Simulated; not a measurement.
Reactions of GaH₃S, SMILES `[SH][GaH2]`.

Gas-phase electronic energies from the program, PBE0-D4/def2-TZVP geometries. CCSD(T)/CBS is the MP2 limit (def2-TZVPP, def2-QZVPP) plus CCSD(T) − MP2 in def2-TZVPP, frozen cores. This one scheme is used for every species. Functionals use def2-TZVPP. Elements past krypton have def2 core potentials. For Ga, Ge, Sb, Se outer-core shells are correlated without core-valence functions, which leaves a few kJ/mol of doubt a bond. Scalar relativity is left out up to krypton. Each species was taken in one conformer, which may not be the lowest. Close contacts that the SMILES don't draw, and that count in the energies: Ga···O 2.10 Å in `[CH3][Al]([OH])[Se][GaH2]`.

```
                                                                 reaction  ωB97X-V (eV)  MP2/CBS(def2) (eV)  CCSD(T)/def2-SVP (eV)  PBE-D4 (eV)
          `[SH][GaH2]` + `[CH3][SbH][OH]` → `[CH3][Sb]([OH])[GaH2]` + H₂S          0.61                0.57                   0.62         0.51
                                   `[SH][GaH2]` + H–F → `[F][GaH2]` + H₂S         -0.04                0.14                  -0.11         0.08
                  `[SH][GaH2]` + `FC[SiH3]` → `F[CH]([SiH3])[GaH2]` + H₂S          1.23                1.24                   1.26         1.21
  `[SH][GaH2]` + `[OH][GeH]([F])[SH]` → `[SH][GaH][SH]` + `[OH][GeH2][F]`         -0.39               -0.45                  -0.46        -0.38
`[SH][GaH2]` + `[CH3][Al]([OH])[SeH]` → `[CH3][Al]([OH])[Se][GaH2]` + H₂S         -0.50               -0.55                  -0.62        -0.44
                        `[SH][GaH2]` + `NB1CS1` → `[GaH2][NH]B1CS1` + H₂S          0.52                0.48                   0.45         0.58
                     `[SH][GaH2]` + `SB(Cl)Cl` → `[SH][GaH][Cl]` + `SBCl`         -0.51               -0.50                  -0.44        -0.42
```

**Question.** Give the CCSD(T)/CBS values in the same order. (Best estimate.)

**Answer.** The calculation gave: 0.57, 0.11, 1.21, -0.43, -0.53, 0.47, -0.53 eV.

Largest T1 diagnostic: 0.014, for `[F][GaH2]`.

Wall times of runs on species here (2 to 11 atoms): PBE-D4/def2-TZVPP single point (18 runs), 0.2 to 9 s each on 2 to 4 threads, plus one NVIDIA H100 GPU for one of the runs; PBE0-D4/def2-TZVP vibrational analysis (18 runs), 1.2 s to 4.1 min each on 2 to 4 threads, plus one NVIDIA H100 GPU for 2 of the runs. They ran on various AMD EPYC and Arm Neoverse processors (where recorded). Some hosts and some GPUs were shared, so the times are rough. The program was a development build.
